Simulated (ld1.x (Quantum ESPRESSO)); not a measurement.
# Pseudopotential generation for titanium: RRKJ, PBE, scalar-relativistic.

titanium (Ti), norm-conserving RRKJ (Kleinman–Bylander form), made with ld1.x (Quantum ESPRESSO) 7.5 (PBE, scalar-relativistic). Core [Ar], reference 3d2 4s1.75 4p0 (charge +0.25). Waves: 4s (bound): rc 2.55 bohr; 4p (bound, empty): rc 3.35 bohr; 3d (bound): rc 1.75 bohr. Local part: all-electron potential smoothed inside 2.50 bohr (lloc = -1). Core correction: a·sin(br)/r model core inside 0.85 bohr. rho0 = 0.005.

All-electron outer shells of the reference configuration (PBE, scalar-relativistic, ld1.x):

```csv
shell,level (eV),outermost node (bohr),outermost maximum (bohr)
3s,-64.31,0.40,0.87
3p,-40.54,0.37,0.90
3d,-5.91,–,0.98
4s,-5.87,1.24,2.88
4p,-2.67,1.38,3.66
```

Question: Is a potential produced?

Answer: No. ld1.x (Quantum ESPRESSO) 7.5 stopped with "compute_chi: n is too large": the Bessel-function wave could not be built (negative determinant in compute_phi), and the routine for χ then failed on it.

The calculation behind this lasted 0.07 s of wall time on one thread (processor not recorded).
